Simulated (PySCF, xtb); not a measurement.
C2H5O2, SMILES CC(=[OH+])O, charge +1.

GFN2-xTB (xtb) at its own geometry gives an orbital gap of 5.16 eV.

Geometry: B3LYP-D3(BJ)/def2-SVP. The isomer is the one that the SMILES or the coordinates give; other isomers of the formula were not compared. One conformer was computed; it need not be the lowest.

Problem. What does PBE/def2-TZVPD (PySCF) give? (An estimate is asked for; the answer gives what the named calculation found.)

Solution. gap 6.91 eV (levels -15.42 and -8.50 eV).
